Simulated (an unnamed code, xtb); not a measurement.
Molecule: BNH, charge 0, multiplicity 2. SMILES: [N]=B

Atoms: B1, N2, H3. Bonds: B1-N2, B1-H3.

Optimised bond lengths (Å) and angles (degrees) at several levels: GFN-FF with xtb; HF/def2-TZVP with the unnamed code; SVWN5/def2-TZVP with the unnamed code; PBE/def2-TZVP with the unnamed code; PBE0/def2-TZVP with the unnamed code; wB97X-V/def2-TZVP with the unnamed code; MP2/def2-TZVP with the unnamed code.

```json
[
 {"coordinate": "B1-N2", "GFN-FF": "1.258", "HF/def2-TZVP": "1.289", "SVWN5/def2-TZVP": "1.310", "PBE/def2-TZVP": "1.319", "PBE0/def2-TZVP": "…", "wB97X-V/def2-TZVP": "1.306", "MP2/def2-TZVP": "1.303"},
 {"coordinate": "B1-H3", "GFN-FF": "1.189", "HF/def2-TZVP": "1.166", "SVWN5/def2-TZVP": "1.184", "PBE/def2-TZVP": "1.180", "PBE0/def2-TZVP": "…", "wB97X-V/def2-TZVP": "1.175", "MP2/def2-TZVP": "1.171"},
 {"coordinate": "N2-B1-H3", "GFN-FF": "180.0", "HF/def2-TZVP": "180.0", "SVWN5/def2-TZVP": "180.0", "PBE/def2-TZVP": "180.0", "PBE0/def2-TZVP": "…", "wB97X-V/def2-TZVP": "180.0", "MP2/def2-TZVP": "180.0"}
]
```

Problem. Fill in the missing entries.

Solution. 
- B1-N2, PBE0/def2-TZVP: 1.306
- B1-H3, PBE0/def2-TZVP: 1.174
- N2-B1-H3, PBE0/def2-TZVP: 180.0
